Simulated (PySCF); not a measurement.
C2H3O2, charge -1, singlet, at a GFN2-xTB geometry; PySCF with PBE0/6-31G, IEF-PCM(n-hexane).

Input for PySCF:
```python
from pyscf import gto, scf, dft, solvent

mol = gto.M(
    atom='''
C    -1.15412904   -0.13368505   -0.00475851
O    -0.72670803   -1.11946687    0.60148897
O     0.00963198    0.80173294   -0.46742437
C     1.28691312    0.41218812   -0.14832584
H     1.79443639    1.15884469    0.49102832
H     1.24026991   -0.54555805    0.40753573
H     1.90519756    0.25756633   -1.05257476
''',
    basis='6-31g',
    charge=-1,
    verbose=4,
)

mf = dft.RKS(mol)
mf.xc = 'pbe0'
mf = mf.PCM()
mf.with_solvent.method = 'IEF-PCM'
mf.with_solvent.eps = 1.8819
mf.with_solvent.r_probe = 0.5
mf.kernel()
mf.analyze()
```

The log (banner, timings and long lists left out):

```
PySCF version 2.14.0

[INPUT] verbose = 4
[INPUT] num. atoms = 7
[INPUT] num. electrons = 32
[INPUT] charge = -1
[INPUT] spin (= nelec alpha-beta = 2S) = 0
[INPUT] symmetry False subgroup None
[INPUT] Mole.unit = angstrom
[INPUT] Symbol           X                Y                Z      unit          X                Y                Z       unit  Magmom
[INPUT]  1 C     -1.154129040000  -0.133685050000  -0.004758510000 AA   -2.180987798007  -0.252628131449  -0.008992280661 Bohr   0.0
[INPUT]  2 O     -0.726708030000  -1.119466870000   0.601488970000 AA   -1.373279149222  -2.115485789824   1.136649420247 Bohr   0.0
[INPUT]  3 O      0.009631980000   0.801732940000  -0.467424370000 AA    0.018201804237   1.515055681642  -0.883304043247 Bohr   0.0
[INPUT]  4 C      1.286913120000   0.412188120000  -0.148325840000 AA    2.431913342910   0.778922658599  -0.280295214796 Bohr   0.0
[INPUT]  5 H      1.794436390000   1.158844690000   0.491028320000 AA    3.390993325053   2.189899085007   0.927909044205 Bohr   0.0
[INPUT]  6 H      1.240269910000  -0.545558050000   0.407535730000 AA    2.343770450439  -1.030955299552   0.770130915675 Bohr   0.0
[INPUT]  7 H      1.905197560000   0.257566330000  -1.052574760000 AA    3.600301601590   0.486729822609  -1.989078022030 Bohr   0.0

nuclear repulsion = 110.659015442934
number of shells = 26
number of NR pGTOs = 100
number of NR cGTOs = 42
basis = 6-31g
ecp = {}

******** <class 'pyscf.solvent._attach_solvent.PCMRKS'> ********
method = PCMRKS
initial guess = minao
damping factor = 0
level_shift factor = 0
DIIS = <class 'pyscf.scf.diis.CDIIS'>
diis_start_cycle = 1
diis_space = 8
diis_damp = 0
SCF conv_tol = 1e-09
SCF conv_tol_grad = None
SCF max_cycles = 50
direct_scf = True
direct_scf_tol = 1e-13
XC library pyscf.dft.libxc version 7.1.2
    S. Lehtola, C. Steigemann, M. J. T. Oliveira, and M. A. L. Marques,  SoftwareX 7, 1–5 (2018)
XC functionals = pbe0
    C. Adamo and V. Barone,  J. Chem. Phys. 110, 6158 (1999)
    M. Ernzerhof and G. E. Scuseria,  J. Chem. Phys. 110, 5029 (1999)
radial grids:
    Treutler-Ahlrichs [JCP 102, 346 (1995); DOI:10.1063/1.469408] (M4) radial grids

becke partition: Becke, JCP 88, 2547 (1988); DOI:10.1063/1.454033
pruning grids: <function nwchem_prune>
grids dens level: 3
symmetrized grids: False
atomic radii adjust function: <function treutler_atomic_radii_adjust>
small_rho_cutoff = 0
******** <class 'pyscf.solvent.pcm.PCM'> (In testing) ********

WARN: PCM is an experimental feature. It is still in testing.
Features and APIs may be changed in the future.

lebedev_order = 29 (302 grids per sphere)
eps = 1.8819
frozen = False
Set gradient conv threshold to 3.16228e-05
Initial guess from minao.
tot grids = 85824
PCM E_diel = -3.17695459734819e-05
Solvent Energy = -3.17695459734819e-05
init E= -228.343871383446
  HOMO = -0.253266050873952  LUMO = -0.0580929724804702  gap/eV = 5.31093
PCM E_diel = -0.0428962609711141
Solvent Energy = -0.0428962609711141
cycle= 1 E= -227.960097002153  delta_E= 0.384  |g|= 0.892  |ddm|= 2.74
  HOMO = 0.0694775423640746  LUMO = 0.24202842930803  gap/eV = 4.69535
PCM E_diel = -0.0416992973113966
Solvent Energy = -0.0416992973113966
cycle= 2 E= -227.669956474983  delta_E= 0.29  |g|= 1.52  |ddm|= 2.02
  HOMO = -0.0187945228695718  LUMO = 0.20674128417722  gap/eV = 6.13714
PCM E_diel = -0.0404024863325704
Solvent Energy = -0.0404024863325704
cycle= 3 E= -228.112815516072  delta_E= -0.443  |g|= 0.196  |ddm|= 1.28
  HOMO = -0.0410845240462265  LUMO = 0.189815779931254  gap/eV = 6.28312
PCM E_diel = -0.0407271480210135
Solvent Energy = -0.0407271480210135
cycle= 4 E= -228.119910576116  delta_E= -0.0071  |g|= 0.0932  |ddm|= 0.26
  HOMO = -0.0470069446569823  LUMO = 0.183467990312819  gap/eV = 6.27154
PCM E_diel = -0.0407340559255948
Solvent Energy = -0.0407340559255948
cycle= 5 E= -228.121509455566  delta_E= -0.0016  |g|= 0.0181  |ddm|= 0.0861
  HOMO = -0.0438556153759184  LUMO = 0.187558401687263  gap/eV = 6.29710
PCM E_diel = -0.0406780387499345
Solvent Energy = -0.0406780387499345
cycle= 6 E= -228.121595466947  delta_E= -8.6e-05  |g|= 0.00155  |ddm|= 0.0221
  HOMO = -0.0439687027960221  LUMO = 0.187409251816184  gap/eV = 6.29611
PCM E_diel = -0.0406783848298062
Solvent Energy = -0.0406783848298062
cycle= 7 E= -228.121595974069  delta_E= -5.07e-07  |g|= 0.000336  |ddm|= 0.00214
  HOMO = -0.0439994928699194  LUMO = 0.187370123871249  gap/eV = 6.29589
PCM E_diel = -0.0406790546688822
Solvent Energy = -0.0406790546688822
cycle= 8 E= -228.121596003704  delta_E= -2.96e-08  |g|= 8.73e-05  |ddm|= 0.000507
  HOMO = -0.0439969910014137  LUMO = 0.187373776012294  gap/eV = 6.29592
PCM E_diel = -0.040678917026843
Solvent Energy = -0.040678917026843
cycle= 9 E= -228.121596006145  delta_E= -2.44e-09  |g|= 7.59e-06  |ddm|= 0.000142
  HOMO = -0.0439964100236556  LUMO = 0.187374395417077  gap/eV = 6.29592
PCM E_diel = -0.0406789135386825
Solvent Energy = -0.0406789135386825
cycle= 10 E= -228.121596006167  delta_E= -2.13e-11  |g|= 6.46e-07  |ddm|= 1.85e-05
  HOMO = -0.0439962665703373  LUMO = 0.18737457459991  gap/eV = 6.29592
PCM E_diel = -0.0406789128354864
Solvent Energy = -0.0406789128354864
Extra cycle  E= -228.121596006167  delta_E= -1.14e-13  |g|= 5.22e-07  |ddm|= 1.94e-06
converged SCF energy = -228.121596006167
**** SCF Summaries ****
Total Energy =                        -228.121596006166840
Nuclear Repulsion Energy =             110.659015442934432
One-electron Energy =                 -538.516594966206299
Two-electron Energy =                  199.776662429940473
Two-electron Coulomb Energy =          228.864829392017356
DFT Exchange-Correlation Energy =      -29.088166962076869
HOMO-LUMO gap [eV] =                     6.295921272855701
**** MO energy ****
MO #1   energy= -19.0554227596346  occ= 2
MO #2   energy= -19.0489582504671  occ= 2
MO #3   energy= -10.1355525275073  occ= 2
MO #4   energy= -10.1335994492185  occ= 2
MO #5   energy= -0.93434090843787  occ= 2
MO #6   energy= -0.865321605613812 occ= 2
MO #7   energy= -0.561277285349463 occ= 2
MO #8   energy= -0.395883168838418 occ= 2
MO #9   energy= -0.336076833664105 occ= 2
MO #10  energy= -0.33258613631295  occ= 2
MO #11  energy= -0.299574203362966 occ= 2
MO #12  energy= -0.228369407977952 occ= 2
MO #13  energy= -0.200846609280717 occ= 2
MO #14  energy= -0.153944671820193 occ= 2
MO #15  energy= -0.123344359986691 occ= 2
MO #16  energy= -0.0439962665703373 occ= 2
MO #17  energy= 0.18737457459991   occ= 0
MO #18  energy= 0.2374008261515    occ= 0
MO #19  energy= 0.290577786725227  occ= 0
MO #20  energy= 0.305263850963688  occ= 0
MO #21  energy= 0.311132036734806  occ= 0
MO #22  energy= 0.391850789181631  occ= 0
MO #23  energy= 0.472958987546506  occ= 0
MO #24  energy= 0.684057019971736  occ= 0
 ** Mulliken pop on meta-lowdin orthogonal AOs  **
 ** Mulliken pop  **
 ** Mulliken atomic charges  **
charge of    0C =     -0.08619
charge of    1O =     -0.49425
charge of    2O =     -0.46911
charge of    3C =     -0.16471
charge of    4H =      0.06236
charge of    5H =      0.08950
charge of    6H =      0.06240

WARN: System has nonzero charge -1; the dipole moment is origin-dependent.
Location of origin: [0. 0. 0.]

Dipole moment(X, Y, Z, Debye):  3.83611,  0.32737,  0.08343
```
